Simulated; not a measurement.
A set of 12 reactions (silylene extrusion), with CCSD(T)/CBS values in kJ/mol:

```csv
reaction,ΔE
`C[SiH2][GeH2][SH]` → `[CH3][GeH2][SH]` + `[SiH2]`,262.1
`C[SiH2][Al]([CH3])[Cl]` → `[CH3][AlH][Cl]` + `C[SiH]`,236.5
`NC[SiH2][NH][AlH2]` → `NC[NH][AlH2]` + `[SiH2]`,335.1
`N[SiH2]S[SiH](N)O` → `N[Si]O` + `N[SiH2]S`,225.5
`N[Si](N)(O)O` → `N[Si]N` + `OO`,702.4
`[Li][O][Si](C)(C)C` → `[Li][O]C` + `C[Si]C`,471.0
`C[SiH2]OC(C)=O` → `CC(=O)O` + `C[SiH]`,323.0
`N[SiH2]S[SiH](N)O` → `N[SiH](O)S` + `N[SiH]`,244.7
`F[SiH2]C1C=NC1` → `C1=NCC1` + `F[SiH]`,207.6
`F[Si](F)(Br)Br` → `FBr` + `F[Si]Br`,626.6
`F[Si](F)(F)S` → F₂ + `F[Si]S`,995.3
`N[SiH](C=O)CO` → `O=CCO` + `N[SiH]`,120.8
```

Gas-phase electronic energies from the program, PBE0-D4/def2-TZVP geometries. CBS: MP2 limit from def2 TZ/QZ plus the TZ coupled-cluster correction, frozen cores. This one scheme is used for every species. DFT in def2-TZVPP. B3LYP here is the variant with VWN-RPA as its local correlation; programs differ in this. For Br, Ge, Li outer-core shells are correlated without core-valence functions, which leaves a few kJ/mol of doubt a bond. Scalar relativity is left out up to krypton. Each species was taken in one conformer, which may not be the lowest.

Give the mean, mean absolute and largest difference (level minus CCSD(T)/CBS, kJ/mol) for: PBE-D4, r2SCAN-D4, PBE0-D4, B3LYP-D4, ωB97M-V, PBE, r2SCAN, HF/def2-TZVPP, MP2/def2-TZVPP, SCS-MP2/def2-TZVPP, CCSD/def2-TZVPP, CCSD(T)/def2-TZVPP, MP2/def2-QZVPP, HF/CBS(def2). (Best estimate.)

The program gave:
```
             level   mean  mean absolute  largest
            PBE-D4  -19.1           23.5    -79.6
         r2SCAN-D4   10.7           12.9     25.3
           PBE0-D4    0.9           11.4    -26.5
          B3LYP-D4  -14.7           14.7    -39.4
           ωB97M-V  -11.5           11.5    -26.4
               PBE  -29.4           31.0    -85.2
            r2SCAN    7.8           10.6     22.7
     HF/def2-TZVPP   -8.9           22.4     49.7
    MP2/def2-TZVPP   15.6           15.6     30.6
SCS-MP2/def2-TZVPP    0.1            3.0     -6.2
   CCSD/def2-TZVPP   -9.5            9.5    -14.8
CCSD(T)/def2-TZVPP   -8.7            8.7    -17.8
    MP2/def2-QZVPP   20.9           20.9     43.5
      HF/CBS(def2)   -7.9           23.0     58.5
```

The largest T1 diagnostic in the set is 0.015, for `N[SiH]` (customary mark 0.02).

CCSD(T)/CBS is a level of theory with its own doubt, and the functionals carry their triple-zeta basis error, so these figures describe this set and don't rank the functionals.

Wall times of runs on species here (2 to 15 atoms): PBE-D4/def2-TZVPP single point (32 runs), 0.3 to 39 s each on 2 to 4 threads, plus one NVIDIA H100 GPU for 4 of the runs; r2SCAN-D4/def2-TZVPP single point (32 runs), 0.55 to 29 s each on 2 to 4 threads, plus one NVIDIA H100 GPU for 4 of the runs; CCSD(T)/def2-TZVPP single point (32 runs), 0.35 s to 16 min each on 2 to 4 threads, plus one NVIDIA H100 GPU for 5 of the runs; PBE0-D4/def2-TZVP vibrational analysis (25 runs), 0.9 s to 3.7 min each on 2 to 4 threads, plus one NVIDIA H100 GPU for one of the runs. They ran on various AMD EPYC and Arm Neoverse processors (where recorded). Some hosts and some GPUs were shared, and the program was a development build.
